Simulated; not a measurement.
A set of 12 reactions (substitution), with CCSD(T)/CBS values in kJ/mol:

```csv
reaction,ΔE
`C=[N][GaH][CH3]` + `C=C=N` → `C=C=NC` + `C=[N][GaH2]`,60.5
`O=CN[SiH3]` + `CCS` → `CCSC=O` + `N[SiH3]`,23.0
`CC(=O)C#N` + `O=CCO` → `COCC=O` + `N#CC=O`,95.5
`CC(C)(C)OC=O` + `[SiH3][TeH]` → `O=C[Te][SiH3]` + `CC(C)(C)O`,40.3
`CC(=O)C#N` + `O=CO` → `N#COC=O` + `CC=O`,105.7
`COB(C)O` + `C=C(O)Cl` → `C=C(Cl)OC` + `CB(O)O`,-1.1
`[TeH]C1=CCO1` + HCl → `ClC1=CCO1` + H₂Te,26.7
`CB(S)CF` + `[F][AlH][SH]` → `FC[S][AlH][F]` + `CBS`,28.6
`O=C=C(O)O` + H–F → `O=C=C(O)F` + H₂O,26.2
`BCC#C` + H₂S → `C#CS` + `BC`,20.4
`N=C1CC1F` + HCl → `N=C1CC1Cl` + H–F,-33.9
`CCCC#N` + `CCO` → `CCOCC#N` + `CC`,53.4
```

Calculated with an electronic-structure code (gas phase, PBE0-D4/def2-TZVP geometries, no zero-point term in ΔE). CCSD(T)/CBS adds triple-zeta CCSD(T) − MP2 to the extrapolated MP2 energy (def2 sets, frozen cores). This one scheme is used for every species. DFT in def2-TZVPP. B3LYP here is the variant with VWN-RPA as its local correlation; programs differ in this. def2 core potentials past Kr. For Ga, Te outer-core shells are correlated without core-valence functions, which leaves a few kJ/mol of doubt a bond. Scalar relativity is left out up to krypton. Each species was taken in one conformer, which may not be the lowest. Close contacts that the SMILES don't draw, and that count in the energies: Al···F 1.96 Å in `FC[S][AlH][F]`.

(1) Give the mean, mean absolute and largest difference (level minus CCSD(T)/CBS, kJ/mol) for: PBE-D4, PBE0-D4, ωB97X-V, B2PLYP, r2SCAN, PBE0, B3LYP, HF/def2-TZVPP, MP2/def2-TZVPP, SCS-MP2/def2-TZVPP, CCSD(T)/def2-TZVPP, MP2/def2-QZVPP, SCS-MP2/def2-QZVPP, HF/CBS(def2). (An estimate is asked.)

The largest T1 diagnostic in the set is 0.017, for `C=[N][GaH2]` (customary mark 0.02).

CCSD(T)/CBS is a level of theory with its own doubt, and the functionals carry their triple-zeta basis error, so these figures describe this set and don't rank the functionals.

Answers

(1) Computed: 
| level | mean | mean absolute | largest |
| --- | --- | --- | --- |
| PBE-D4 | -3.7 | 6.9 | -12.7 |
| PBE0-D4 | -0.7 | 5.0 | -13.2 |
| ωB97X-V | 0.0 | 6.8 | 17.1 |
| B2PLYP | -1.7 | 4.3 | 9.7 |
| r2SCAN | -2.2 | 6.0 | -15.0 |
| PBE0 | -0.8 | 5.7 | -16.2 |
| B3LYP | -2.4 | 7.0 | 17.6 |
| HF/def2-TZVPP | 3.0 | 12.3 | 29.4 |
| MP2/def2-TZVPP | 0.1 | 2.0 | -7.2 |
| SCS-MP2/def2-TZVPP | -0.8 | 2.2 | -5.8 |
| CCSD(T)/def2-TZVPP | 0.1 | 2.8 | 6.8 |
| MP2/def2-QZVPP | -0.1 | 3.1 | -10.6 |
| SCS-MP2/def2-QZVPP | -0.9 | 1.4 | -4.1 |
| HF/CBS(def2) | 2.8 | 12.2 | 28.3 |

Wall times of runs on species here (2 to 17 atoms): PBE-D4/def2-TZVPP single point (45 runs), 0.2 to 15 s each on 2 to 4 threads, plus one NVIDIA H100 GPU for 2 of the runs; wB97X-V/def2-TZVPP single point (45 runs), 0.4 to 32 s each on 2 to 4 threads, plus one NVIDIA H100 GPU for 2 of the runs; PBE0-D4/def2-TZVP relaxation (45 runs), 0.6 s to 2.3 min each on 2 to 4 threads, plus one NVIDIA H100 GPU for 3 of the runs; PBE0-D4/def2-TZVP vibrational analysis (38 runs), 0.8 s to 7.9 min each on 2 to 4 threads, plus one NVIDIA H100 GPU for one of the runs. They ran on various AMD EPYC, Arm Neoverse and Intel Xeon processors (where recorded). Some hosts and some GPUs were shared, and the program was a development build.
